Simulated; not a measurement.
Calculated with an electronic-structure code (gas phase, PBE0-D4/def2-TZVP geometries, no zero-point term in ΔE). CCSD(T)/CBS is the MP2 limit (def2-TZVPP, def2-QZVPP) plus CCSD(T) − MP2 in def2-TZVPP, frozen cores. This one scheme is used for every species. Functionals use def2-TZVPP. B3LYP here is the variant with VWN-RPA as its local correlation; programs differ in this. For Ge outer-core shells are correlated without core-valence functions, which leaves a few kJ/mol of doubt a bond. Scalar relativity is left out up to krypton. One conformer a species, not always the lowest.

Consider the formal exchange of groups at a B–C bond: `OBC=S` + `C=[N][GeH3]` → `OB/C=[N]/[GeH3]` + `C=S`.

`OBC=S`:

Z-matrix (Å, degrees):
```
B
C 1 1.568
O 1 1.350 2 116.9
H 1 1.198 2 121.3 3 -180.0
S 2 1.614 1 122.4 3 179.9
H 2 1.094 1 118.8 3 -0.1
H 3 0.961 1 113.6 2 -180.0
```

`C=[N][GeH3]`:

```xyz
8

C     0.682   -1.317    0.374
N     0.813   -0.331   -0.397
Ge   -0.453    1.034   -0.356
H    -0.141   -1.452    1.095
H     1.425   -2.123    0.353
H    -1.545    0.717    0.692
H    -1.063    1.138   -1.761
H     0.282    2.333    0.001
```

`OB/C=[N]/[GeH3]`:

Z-matrix (Å, degrees):
```
Ge
N 1 1.866
H 1 1.546 2 110.2
H 1 1.535 2 107.4 3 -120.9
H 1 1.535 2 107.5 3 120.9
C 2 1.272 1 119.7 3 -0.1
B 6 1.575 2 119.7 1 -180.0
H 6 1.108 2 122.1 1 0.0
O 7 1.351 6 116.9 2 179.9
H 7 1.198 6 121.4 2 -0.1
H 9 0.960 7 113.6 6 -180.0
```

`C=S`:

Z-matrix (Å, degrees):
```
C
S 1 1.599
H 1 1.090 2 122.2
H 1 1.090 2 122.2 3 -180.0
```

```json
{"level": "PBE-D4", "ΔE (kJ/mol)": "8.9", "difference from CCSD(T)/CBS": "0.5"}
{"level": "r2SCAN-D4", "ΔE (kJ/mol)": "9.2", "difference from CCSD(T)/CBS": "0.8"}
{"level": "PBE0-D4", "ΔE (kJ/mol)": "9.5", "difference from CCSD(T)/CBS": "1.1"}
{"level": "B3LYP-D4", "ΔE (kJ/mol)": "8.9", "difference from CCSD(T)/CBS": "0.5"}
{"level": "ωB97X-V", "ΔE (kJ/mol)": "8.6", "difference from CCSD(T)/CBS": "0.2"}
{"level": "ωB97M-V", "ΔE (kJ/mol)": "9.0", "difference from CCSD(T)/CBS": "0.6"}
{"level": "B2PLYP", "ΔE (kJ/mol)": "8.9", "difference from CCSD(T)/CBS": "0.5"}
{"level": "PBE", "ΔE (kJ/mol)": "8.8", "difference from CCSD(T)/CBS": "0.4"}
{"level": "r2SCAN", "ΔE (kJ/mol)": "9.4", "difference from CCSD(T)/CBS": "1.0"}
{"level": "PBE0", "ΔE (kJ/mol)": "9.6", "difference from CCSD(T)/CBS": "1.2"}
{"level": "B3LYP", "ΔE (kJ/mol)": "8.7", "difference from CCSD(T)/CBS": "0.3"}
{"level": "HF/def2-TZVPP", "ΔE (kJ/mol)": "9.3", "difference from CCSD(T)/CBS": "0.9"}
{"level": "MP2/def2-TZVPP", "ΔE (kJ/mol)": "10.3", "difference from CCSD(T)/CBS": "1.9"}
{"level": "SCS-MP2/def2-TZVPP", "ΔE (kJ/mol)": "9.9", "difference from CCSD(T)/CBS": "1.5"}
{"level": "CCSD/def2-TZVPP", "ΔE (kJ/mol)": "8.4", "difference from CCSD(T)/CBS": "0.0"}
{"level": "CCSD(T)/def2-TZVPP", "ΔE (kJ/mol)": "8.2", "difference from CCSD(T)/CBS": "-0.2"}
{"level": "HF/def2-QZVPP", "ΔE (kJ/mol)": "9.3", "difference from CCSD(T)/CBS": "0.9"}
{"level": "MP2/def2-QZVPP", "ΔE (kJ/mol)": "10.4", "difference from CCSD(T)/CBS": "2.0"}
{"level": "SCS-MP2/def2-QZVPP", "ΔE (kJ/mol)": "10.0", "difference from CCSD(T)/CBS": "1.6"}
{"level": "HF/CBS(def2)", "ΔE (kJ/mol)": "9.3", "difference from CCSD(T)/CBS": "0.9"}
{"level": "MP2/CBS(def2)", "ΔE (kJ/mol)": "10.4", "difference from CCSD(T)/CBS": "2.0"}
{"level": "CCSD/CBS(def2)", "ΔE (kJ/mol)": "8.6", "difference from CCSD(T)/CBS": "0.2"}
{"level": "CCSD(T)/CBS", "ΔE (kJ/mol)": "8.4", "difference from CCSD(T)/CBS": "0"}
```

Largest T1 diagnostic among the species: 0.016.

CCSD(T)/CBS has its own doubt, a few kJ/mol and more with outer-core shells, so smaller differences from it don't rank the levels.

Wall times of runs on species here (4 to 11 atoms): PBE-D4/def2-TZVPP single point (4 runs), 0.7 to 2.7 s each on 2 to 4 threads; B3LYP-D4/def2-TZVPP single point (4 runs), 0.85 to 5 s each on 2 to 4 threads; wB97X-V/def2-TZVPP single point (4 runs), 1.9 to 8.5 s each on 2 to 4 threads; MP2/def2-QZVPP single point (3 runs), 17 to 31 s each on 2 to 4 threads; PBE0-D4/def2-TZVP relaxation (4 runs), 3.9 to 81 s each on 2 to 4 threads; PBE0-D4/def2-TZVP vibrational analysis (3 runs), 12 s to 1.8 min each on 2 threads. They ran on Arm Neoverse V1 or Intel Xeon Platinum 8175M. The hosts were shared, and the program was a development build.
